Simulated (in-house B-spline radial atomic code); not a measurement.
## How G0W0 and RPA depend on the start: the darmstadtium ion Ds³⁺

Configuration [Rn] 5f14 6d5 7s2, highest spin. Computed with an all-electron radial atomic-structure program (B-spline basis): all electrons, scalar-relativistic (spin-free one-electron X2C), finite nucleus, each spin shell either full or empty, empty states to l = 9 with an (l + 1/2)⁻⁴ tail; G0W0 by contour deformation at full frequency.

The configuration is carried over from the isoelectronic series.

Without the two-electron picture change, the correlation of inner shells comes somewhat too large for so heavy an element.

| start | mean-field 7s down (eV) | G0W0 (eV) | QP weight | RPA correlation (Eh) |
| --- | --- | --- | --- | --- |
| Hartree-Fock | -37.26 | -39.44 | 0.968 | -9.9249 |
| PBE0 | -35.99 | -39.88 | 0.926 | -10.353 |
| HSE06 | -35.71 | ? | ? | ? |
| B3LYP (VWN-RPA) | -36.24 | -39.97 | 0.918 | -10.39 |
| BHandHLYP | -37.08 | -39.78 | 0.948 | -10.199 |
| CAM-B3LYP | -37.79 | ? | ? | ? |
| LC-wPBE | -38.76 | -39.69 | 0.960 | -10.336 |
| wB97X | -39.03 | -39.71 | 0.959 | -10.296 |
| r2SCAN0 | -36.06 | -39.81 | 0.932 | -10.278 |

**Question.** What G0W0 level, weight and RPA correlation energy follow from the HSE06 start?

**Answer.** G0W0 level -39.85 eV, weight 0.926, RPA correlation -10.38 hartree.

**Question.** What G0W0 level, weight and RPA correlation energy follow from the CAM-B3LYP start?

**Answer.** G0W0 level -39.87 eV, weight 0.948, RPA correlation -10.32 hartree.

**Question.** How much of the dependence on the start does G0W0 remove?

**Answer.** The mean-field levels span 3.32 eV and the G0W0 levels 0.526 eV.

Timing: 9 timed runs behind this took 25 to 32 s of wall time each (median 28 s), on one thread (processor not recorded).
